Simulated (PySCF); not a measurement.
**At⁴⁷⁺: ionisation energy**

At⁴⁷⁺ [Kr] 4d2 [4d3/2^2, M_J = 2] → At⁴⁸⁺ [Kr] 4d1 [4d3/2^1, M_J = 3/2], as a difference of total energies. All numbers are calculated (PySCF 2.14, the two-component X2C-1e Hamiltonian, in an uncontracted even-tempered set (16 s from 6.6 bohr⁻², ratio 2.8; 14 p from 8.5 bohr⁻², ratio 2.8; 9 d from 8.5 bohr⁻², ratio 2.8; 3 f from 31 bohr⁻², ratio 3)). Correlated levels: [Ar] 3d10 frozen; the 90 highest virtual spinors dropped. "Screened" scales the spin-orbit matrix elements by Boettger's factors to mimic the two-electron term; Breit and QED terms are absent.

| method | ionisation energy (eV) |
| --- | --- |
| GHF (spin-free) | 2490.0 |
| GMP2 (spin-free) | 2489.8 |
| GHF (screened spin-orbit) | 2511.7 |
| GMP2 (screened spin-orbit) | 2511.7 |

Breit and QED terms and the two-electron picture change are absent.

The spin-free rows relax to the high-spin LS determinant and lack the spin-orbit shift.

The labels give the starting determinants; with spin-orbit coupling the two ends relaxed to ⟨J²⟩ = 6.01, ⟨L²⟩ = 10.19, ⟨S²⟩ = 1.63 and ⟨J²⟩ = 3.75, ⟨L²⟩ = 6.15, ⟨S²⟩ = 0.90.

For comparison: 2510 ± 4 eV (theoretical estimate listed by NIST; NIST Atomic Spectra Database, ionization energies).
